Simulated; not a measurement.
Species: Np XLIX. Configuration: [Kr] 4d9 (the NIST ground configuration). Method: Dirac Kohn-Sham, BLYP, spin-unpolarised, spherical densities, finite nucleus; open shells fill j = l - 1/2 first; Fermi nuclear charge, rms radius 5.7436 fm; computed with a radial shooting solver on a logarithmic mesh with Libxc functionals.

Unscreened Slater integrals over Kohn-Sham orbitals (eV). Large and small components are both included. Empty in this configuration: 5s1/2.

| integral | value |
|---|---|
| F0(4d5/2,4d5/2) | 77.581 |
| F2(4d5/2,4d5/2) | 39.378 |
| F4(4d5/2,4d5/2) | 26.818 |
| F0(4d5/2,4d3/2) | 78.535 |
| F2(4d5/2,4d3/2) | 39.740 |
| G2(4d5/2,4d3/2) | 39.387 |
| G4(4d5/2,4d3/2) | 26.839 |
| F0(4d5/2,4p3/2) | 76.896 |
| F2(4d5/2,4p3/2) | 39.114 |
| G1(4d5/2,4p3/2) | 48.040 |
| G3(4d5/2,4p3/2) | 30.918 |
| F0(4d5/2,4p1/2) | 80.424 |
| G3(4d5/2,4p1/2) | 32.328 |
| F0(4d5/2,5s1/2) | 55.307 |
| G2(4d5/2,5s1/2) | 6.5590 |
| F0(4d3/2,4d3/2) | 79.543 |
| F2(4d3/2,4d3/2) | 40.198 |
| F0(4d3/2,4p3/2) | 77.806 |
| F2(4d3/2,4p3/2) | 39.364 |
| G1(4d3/2,4p3/2) | 47.491 |
| G3(4d3/2,4p3/2) | 30.690 |
| F0(4d3/2,4p1/2) | 81.524 |
| G1(4d3/2,4p1/2) | 52.212 |
| F0(4d3/2,5s1/2) | 55.629 |
| G2(4d3/2,5s1/2) | 6.3041 |
| F0(4p3/2,4p3/2) | 76.481 |
| F2(4p3/2,4p3/2) | 39.538 |
| F0(4p3/2,4p1/2) | 79.834 |
| G2(4p3/2,4p1/2) | 38.876 |
| F0(4p3/2,5s1/2) | 55.136 |
| G1(4p3/2,5s1/2) | 5.9474 |
| F0(4p1/2,4p1/2) | 83.954 |
| F0(4p1/2,5s1/2) | 56.317 |
| G1(4p1/2,5s1/2) | 5.6930 |
| F0(5s1/2,5s1/2) | 46.821 |

Time and hardware: the calculation behind this took 0.12 s of wall time on one thread (processor not recorded).
